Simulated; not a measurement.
**Ligand exchange: NaBr + AuOH → NaOH + AuBr**

Species: NaBr, singlet; AuOH `[OH][Au]`, singlet; NaOH `[OH][Na]`, singlet; AuBr (bromogold), singlet. The partners trade Br for OH: Na–Br and Au–OH bonds give way to Na–OH and Au–Br.

Shapes, held fixed at every level: PBE0-D4/def2-TZVP. Programs: an electronic-structure code. The zero-point and thermal change to 298 K, harmonic and unscaled (PBE0-D4/def2-TZVP), is -0.9 kJ/mol.

| level | kind | ΔH(298 K) (kJ/mol) | less CCSD(T)/def2-TZVPP | core time (sum over the molecules) |
| --- | --- | --- | --- | --- |
| PBE-D4/def2-TZVPP | GGA | +17.4 | +8.0 | 6.8 s |
| r2SCAN-D4/def2-TZVPP | meta-GGA | +20.0 | +10.6 | 12 s |
| B3LYP-D4/def2-TZVPP | global hybrid | +9.7 | +0.3 | 10 s |
| BHLYP-D4/def2-TZVPP | global hybrid | +0.3 | -9.1 | 8.3 s |
| wB97M-V/def2-TZVPP | range-separated hybrid | +4.5 | -4.9 | 27 s |
| CCSD/def2-TZVPP | coupled cluster or CI | +5.1 | -4.3 | – |
| CCSD(T)/def2-TZVPP | coupled cluster or CI | +9.4 | 0.0 | 32 s |

The highest level, CCSD(T)/def2-TZVPP, gives ΔH(298 K) = +9.4 kJ/mol; the levels span +0.3 to +20.0. The column of differences is taken from that level and isn't an error. No measured value is set beside it here. For atoms past krypton def2 sets carry core potentials with scalar relativity. Relativity is left out for Br. Outer-core shells of Au, Br, Na are correlated, in sets that cover them unevenly. Core time is wall time times threads, on shared x86 and Arm servers, and rough.

Timing: 28 timed runs behind this (inputs of 2 to 3 atoms) took 0.56 to 13 s of wall time each (median 1.5 s), on 2 threads of AMD EPYC 7R13 (where recorded). Of these: PBE-D4/def2-TZVPP single point (4 runs), 0.56 to 1.1 s each; PBE0-D4/def2-TZVP vibrational analysis (4 runs), 5.5 to 13 s each. Each time covers all that its run computed. Some hosts were shared with other jobs. The program was a development build.
